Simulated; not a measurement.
Consider the redistribution: `[F][Zr]([F])([F])[I]` + `CN(C)B(O)Br` → `C[N](C)[Zr]([F])([F])[I]` + `OB(F)Br`.

Calculated with an electronic-structure code (gas phase, PBE0-D4/def2-TZVP geometries, no zero-point term in ΔE). CCSD(T)/CBS adds triple-zeta CCSD(T) − MP2 to the extrapolated MP2 energy (def2 sets, frozen cores). Functionals use def2-TZVPP. B3LYP here is the variant with VWN-RPA as its local correlation; programs differ in this. Elements past krypton have def2 core potentials. For Br, I, Zr outer-core shells are correlated without core-valence functions, which leaves a few kJ/mol of doubt a bond. Scalar relativity is left out up to krypton. Each species was taken in one conformer, which may not be the lowest.

```csv
level,ΔE (kJ/mol),difference from CCSD(T)/CBS
PBE-D4,76.2,4.6
r2SCAN-D4,75.4,3.8
PBE0-D4,75.4,3.8
B3LYP-D4,73.8,2.2
ωB97X-V,81.4,9.8
ωB97M-V,79.1,7.5
B2PLYP,72.6,1.0
PBE,77.7,6.1
r2SCAN,76.0,4.4
PBE0,77.0,5.4
B3LYP,76.1,4.5
HF/def2-TZVPP,73.1,1.5
MP2/def2-TZVPP,64.6,-7.0
SCS-MP2/def2-TZVPP,66.0,-5.6
CCSD/def2-TZVPP,67.2,-4.4
CCSD(T)/def2-TZVPP,65.8,-5.8
HF/def2-QZVPP,75.0,3.4
MP2/def2-QZVPP,68.6,-3.0
SCS-MP2/def2-QZVPP,69.9,-1.7
HF/CBS(def2),75.3,3.7
MP2/CBS(def2),70.4,-1.2
CCSD/CBS(def2),73.0,1.4
CCSD(T)/CBS,71.6,0
```

Largest T1 diagnostic among the species: 0.016.

In def2-TZVPP, CCSD(T) changes the Hartree–Fock value by −7.3 kJ/mol (the triples alone add −1.4 kJ/mol) and MP2 changes it by −8.5 kJ/mol.

CCSD(T)/CBS has its own doubt, a few kJ/mol and more with outer-core shells, so smaller differences from it don't rank the levels.

Wall times of runs on species here (5 to 13 atoms): PBE0-D4/def2-TZVPP single point (4 runs), 1.1 to 6.5 s each on 2 to 4 threads, plus one NVIDIA H100 GPU for 2 of the runs; PBE0-D4/def2-TZVP vibrational analysis (3 runs), 33 s to 3.8 min each on 2 to 4 threads, plus one NVIDIA H100 GPU for one of the runs. They ran on AMD EPYC 7R13 or Arm Neoverse V1 (where recorded). Some hosts and some GPUs were shared, and the program was a development build.
